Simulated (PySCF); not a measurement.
Ga2(mu-NH2)2(Cl)4 (Cl₄Ga₂H₄N₂), SMILES [NH2][Ga]([Cl])[Cl].[NH2][Ga]([Cl])[Cl] (of the two monomers; the molecule is their bridged dimer), neutral, multiplicity 1. Atoms are numbered in the order given.

```xyz
12

Ga     0.0000     0.0000     1.4487
Ga     0.0000     0.0000    -1.4487
N      1.3794     0.0000     0.0000
H      1.9841     0.8248     0.0000
H      1.9841    -0.8248     0.0000
Cl     0.0000    -1.8908     2.5003
Cl     0.0000     1.8908     2.5003
N     -1.3794     0.0000     0.0000
H     -1.9841     0.8248     0.0000
H     -1.9841    -0.8248     0.0000
Cl     0.0000    -1.8908    -2.5003
Cl     0.0000     1.8908    -2.5003
```
Charge 0, spin multiplicity 1.

Coordinates come from a B3LYP-D3(BJ)/def2-SVP optimisation. The isomer is the one that the SMILES or the coordinates give; other isomers of the formula were not compared. Other conformers were not sampled.

Level of theory: PBE/def2-SVP run with PySCF.

Isolated molecule, no solvent.

```
Quantity                                                                                                         Result
---------------------------------------------------------------------------------------------  ------------------------
total energy                                                                                        -5800.15406 hartree
point group                                                                                                         D2h
highest occupied level                                                                                         -7.35 eV
lowest empty level                                                                                             -1.73 eV
orbital gap                                                                                                     5.62 eV
dipole moment                                                                                                    0.00 D
quadrupole, principal values (traceless, Buckingham form, about the centre of nuclear charge)  -20.70, -5.22, 25.92 D·Å
mean static polarisability                                                                        97.6 bohr³ (14.46 Å³)
polarisability, principal values                                                               73.1, 109.5, 110.1 bohr³
```
